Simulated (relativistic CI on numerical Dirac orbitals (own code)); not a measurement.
Level scheme of Ra LXXXV

Calculated at this level of theory: Dirac-Coulomb-Breit CI, separate exchange-only KLI orbitals for each configuration, model QED, unscaled Slater integrals (own radial code, finite nucleus).

Configurations in the expansion (outside the closed core 1s2): 2s2, 2s 2p, 2p2, 2p 3s, 2p 3p, 2s 3s, 2s 3p, 2s 3d, 2s 4s, 2s 4p, 2s 4d, 2s 4f, 2s 5s, 2s 5p, 3s2, 2s 5d, 2s 5f, 2s 5g, 3s 3p, 3p2. Levels of other configurations are missing.

```tsv
No.	Configuration	Term	J	E (eV)	%	Landé g	Lifetime (s)
1	2s2	1S	0	0.0	99		
2	2s 2p	3P°	0	240.3	100		
3	2s 2p	3P°	1	279.6	69	1.267	1.12e-10
4	2p2	3P	0	660.5	67		8.44e-12
5	2s 2p	3P°	2	3565.1	100	1.442	6.23e-12
6	2s 2p	1P°	1	3680.1	69	1.109	1.39e-14
7	2p2	3P	1	3928.2	100	1.453	1.83e-14
8	2p2	1D	2	3945.4	66	1.111	1.93e-14
9	2p2	3P	2	7272.1	66	1.277	9.46e-15
10	2p2	1S	0	7358.8	68		8.75e-15
11	2s 3s	3S	1	16606.5	100	1.947	1.24e-15
12	2s 3s	1S	0	16653.5	99		1.54e-15
13	2s 3p	3P°	1	16713.8	66	1.280	9.06e-16
14	2s 3p	3P°	0	16715.5	100		1.05e-13
15	2p 3s	3P°	0	16897.5	100		1.67e-15
16	2p 3s	3P°	1	16900.6	66	1.282	1.41e-15
17	2p 3p	3D	1	16961.0	74	0.612	5.66e-16
18	2p 3p	3P	0	17036.4	67		5.68e-16
19	2s 3p	3P°	2	17700.6	100	1.464	5.21e-14
20	2s 3p	1P°	1	17709.6	67	1.155	7.94e-16
21	2s 3d	3D	1	17740.3	100	0.490	2.57e-16
22	2s 3d	3D	2	17745.7	65	1.072	2.43e-16
23	2p 3p	3D	2	17972.6	44	1.117	8.85e-16
24	2p 3p	3P	1	17978.7	49	1.488	1.11e-15
25	2s 3d	3D	3	17989.8	100	1.303	2.91e-16
26	2s 3d	1D	2	18016.4	55	1.059	3.20e-16
27	2p 3s	3P°	2	20258.9	100	1.452	1.92e-15
28	2p 3s	1P°	1	20271.3	67	1.107	1.09e-15
29	2p 3p	3P	1	20352.6	51	1.437	5.84e-16
30	2p 3p	3D	2	20353.1	49	1.121	5.82e-16
31	2p 3p	3D	3	21319.1	100	1.295	1.03e-15
32	2p 3p	1P	1	21320.5	55	1.302	1.00e-15
33	2p 3p	3P	2	21360.1	66	1.292	9.83e-16
34	2p 3p	1S	0	21396.3	67		9.94e-16
35	2s 4s	3S	1	22240.3	100	1.955	2.03e-15
36	2s 4s	1S	0	22257.5	100		1.97e-15
37	2s 4p	3P°	1	22282.2	67	1.288	1.39e-15
38	2s 4p	3P°	0	22282.4	100		3.76e-15
39	2s 4p	3P°	2	22692.8	100	1.472	7.50e-15
40	2s 4p	1P°	1	22695.8	67	1.168	1.32e-15
41	2s 4d	3D	1	22708.5	100	0.502	5.71e-16
42	2s 4d	3D	2	22710.7	64	1.078	5.70e-16
43	2s 4d	3D	3	22815.1	100	1.311	6.72e-16
44	2s 4d	1D	2	22822.4	64	1.058	6.68e-16
45	2s 4f	3F°	3	22824.9	58	1.025	1.28e-15
```

Energies count from the lowest computed level; ° marks odd parity; lifetimes are radiative, by E1, M1, E2, M2 decay to levels of this space only; some are left blank where a channel outside the calculation adds to the decay or the decay crosses a small, uncertain gap.

The mean weight of the leading LS term, summed over parents, in these 45 levels is 78 %, and that of the leading jj configuration (from the same eigenvectors) 99 %, so jj coupling describes them better and the LS labels are nominal.

At this charge energies of transitions that change n are usually good to better than 1 %, and those within a shell (Δn = 0) to a few per cent.

LS names give the leading component of a level, which can be under half, so a name can repeat, a term be missing and a line seem to break the LS rules.

Timing: the run behind this needed 1.1 s on one thread (processor not recorded).
